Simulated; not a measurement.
A set of 12 reactions (ligand exchange), with CCSD(T)/CBS values in kJ/mol:

| reaction | ΔE |
| --- | --- |
| `OBC(F)[SiH3]` + `C=C[SiH](C)O` → `C=C[SiH](C)O[SiH3]` + `OBCF` | -118.4 |
| `[SiH3][O][GeH2][O][SiH3]` + `CC(C)S` → `CC(C)S[SiH3]` + `[OH][GeH2][O][SiH3]` | 45.0 |
| `[OH][Al]([OH])[CH]1B[SiH2]1` + H–F → `[OH][Al]([OH])[F]` + `B1C[SiH2]1` | -107.1 |
| `[F][Zr]([F])([Cl])[Cl]` + H₂Se → `[F][Zr]([F])([Cl])[SeH]` + HCl | 58.2 |
| `[CH3][In]([Cl])[SeH]` + HI → `[CH3][In]([Cl])[I]` + H₂Se | -35.5 |
| `[CH3][Zn][NH2]` + HBr → `[NH2][Zn][Br]` + CH₄ | -171.1 |
| `[NH2][Al]([SiH3])[SiH2]O` + `S[SiH2]Cl` → `O[SiH2]S[SiH2]Cl` + `[NH2][AlH][SiH3]` | -86.6 |
| `CC(C)[O][GaH][OH]` + HCl → `CC(C)[O][GaH][Cl]` + H₂O | -64.0 |
| `CO[Si](O)(Cl)Cl` + NH₃ → `N[Si](O)(Cl)Cl` + CH₃OH | 47.9 |
| `[OH][Al-]1([Cl])[O]C(C(F)(F)F)=CC(C(F)(F)F)=[O+]1` + H–F → `[OH][Al-]1([F])[O]C(C(F)(F)F)=CC(C(F)(F)F)=[O+]1` + HCl | -27.7 |
| `CB[BH][InH][NH2]` + NH₃ → `CBBN` + `[NH2][InH2]` | -104.4 |
| `[AlH2][BH][GeH3]` + `OC(O)F` → `OC(F)[O][GeH3]` + `[BH2][AlH2]` | -25.7 |

Program: an electronic-structure code. Geometries: PBE0-D4/def2-TZVP. ΔE: electronic, gas phase. CBS: MP2 limit from def2 TZ/QZ plus the TZ coupled-cluster correction, frozen cores. This one scheme is used for every species. DFT in def2-TZVPP. B3LYP here is the variant with VWN-RPA as its local correlation; programs differ in this. Elements past krypton have def2 core potentials. For Br, Ga, Ge, I, In, Se, Zr outer-core shells are correlated without core-valence functions, which leaves a few kJ/mol of doubt a bond. Scalar relativity is left out up to krypton. Each species was taken in one conformer, which may not be the lowest.

**Question.** Give the mean, mean absolute and largest difference (level minus CCSD(T)/CBS, kJ/mol) for: PBE-D4, PBE0-D4, B3LYP-D4, ωB97X-V, ωB97M-V, r2SCAN, B3LYP, MP2/def2-TZVPP, SCS-MP2/def2-TZVPP, CCSD/def2-TZVPP, HF/def2-QZVPP, MP2/def2-QZVPP, MP2/CBS(def2), CCSD/CBS(def2). (Best estimate.)

**Answer.** Computed: 
```json
{"level": "PBE-D4", "mean": "4.5", "mean absolute": "8.1", "largest": "18.7"}
{"level": "PBE0-D4", "mean": "1.9", "mean absolute": "5.8", "largest": "-10.6"}
{"level": "B3LYP-D4", "mean": "-1.4", "mean absolute": "4.1", "largest": "-12.5"}
{"level": "ωB97X-V", "mean": "-1.0", "mean absolute": "3.8", "largest": "-13.2"}
{"level": "ωB97M-V", "mean": "-1.1", "mean absolute": "4.0", "largest": "-12.2"}
{"level": "r2SCAN", "mean": "0.6", "mean absolute": "3.1", "largest": "6.6"}
{"level": "B3LYP", "mean": "-2.0", "mean absolute": "7.3", "largest": "-25.4"}
{"level": "MP2/def2-TZVPP", "mean": "-0.9", "mean absolute": "3.5", "largest": "-9.1"}
{"level": "SCS-MP2/def2-TZVPP", "mean": "-2.3", "mean absolute": "5.7", "largest": "-13.9"}
{"level": "CCSD/def2-TZVPP", "mean": "-0.4", "mean absolute": "4.5", "largest": "-8.7"}
{"level": "HF/def2-QZVPP", "mean": "-11.2", "mean absolute": "18.3", "largest": "-38.1"}
{"level": "MP2/def2-QZVPP", "mean": "-1.6", "mean absolute": "2.9", "largest": "-11.3"}
{"level": "MP2/CBS(def2)", "mean": "-1.8", "mean absolute": "3.4", "largest": "-12.8"}
{"level": "CCSD/CBS(def2)", "mean": "-1.3", "mean absolute": "2.5", "largest": "-6.0"}
```

The largest T1 diagnostic in the set is 0.017, for `[F][Zr]([F])([Cl])[Cl]` (customary mark 0.02).

CCSD(T)/CBS is a level of theory with its own doubt, and the functionals carry their triple-zeta basis error, so these figures describe this set and don't rank the functionals.

Wall-clock times of runs on species here (2 to 18 atoms): PBE-D4/def2-TZVPP single point (43 runs), 0.2 to 13 s each on 2 to 11 threads, plus one NVIDIA H100 GPU for 7 of the runs; B3LYP-D4/def2-TZVPP single point (43 runs), 0.25 to 11 s each on 2 to 11 threads, plus one NVIDIA H100 GPU for 7 of the runs; wB97X-V/def2-TZVPP single point (43 runs), 0.4 to 22 s each on 2 to 11 threads, plus one NVIDIA H100 GPU for 7 of the runs; wB97M-V/def2-TZVPP single point (43 runs), 0.55 to 31 s each on 2 to 11 threads, plus one NVIDIA H100 GPU for 7 of the runs; PBE0-D4/def2-TZVP relaxation (43 runs), 0.65 s to 1.9 min each on 2 to 11 threads, plus one NVIDIA H100 GPU for 9 of the runs; PBE0-D4/def2-TZVP vibrational analysis (32 runs), 0.8 s to 7.6 min each on 2 to 8 threads, plus one NVIDIA H100 GPU for one of the runs. They ran on various AMD EPYC, Arm Neoverse and Intel Xeon processors (where recorded). Some hosts and some GPUs were shared, and the program was a development build.
